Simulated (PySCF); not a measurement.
These 2 structures share the formula C5H8Se. Computed with PBE0-D3(BJ)/def2-SVP geometry optimisation, gas phase (PySCF). Energies are electronic, without zero-point or thermal terms, for one conformer each. No frequencies were run at this level. Point groups hold within 0.08 Å.

**Question.** Rank from lowest to highest electronic energy at this level (kcal/mol).
A. `[CH:1]1=[CH:2][Se:3][CH2:4][CH2:5][CH2:6]1` with C1–C2–Se3–C4 6°, C2–Se3–C4–C5 -37°, Se3–C4–C5–C6 65°, C4–C5–C6–C1 -56°
B. `[CH2:1]=[C:2]([CH:3]=[Se:4])[CH2:5][CH3:6]` with C1–C2–C3–Se4 180°, C1–C2–C5–C6 1°

**Answer.** A (0.0), B (17.9).

```
       SMILES       E (Eh)  E rel (kcal/mol)  dipole (D)  point group      A, B, C (MHz)
 C1=C[Se]CCC1  -2595.94196               0.0        1.61           C1   4218, 2030, 1442
C=C(C=[Se])CC  -2595.91340              17.9        2.59           Cs  5114, 1078, 900.3
```

**Question.** How do the relative energies change in single points at PBE0/pcSseg-1 (no added dispersion term) on the same geometries?

**Answer.** 
| SMILES | PBE0-D3(BJ)/def2-SVP (kcal/mol) | PBE0/pcSseg-1 (kcal/mol) | shift |
| --- | --- | --- | --- |
| C1=C[Se]CCC1 | 0.0 | 0.0 | 0.0 |
| C=C(C=[Se])CC | 17.9 | 15.8 | -2.1 |

Each column counts from its own lowest isomer. The order is unchanged; the largest shift is 2.1 kcal/mol.

Wall time of the runs with 14 atoms in the input: PBE0/pcSseg-1 NMR shielding (2 runs), 20 to 24 s each; PBE0-D3(BJ)/def2-SVP geometry optimisation (2 runs), 38 to 61 s each. They ran on one thread of Arm Neoverse V2 (where recorded). Each time covers all that its run computed. Some hosts were shared with other jobs, which can slow a run.
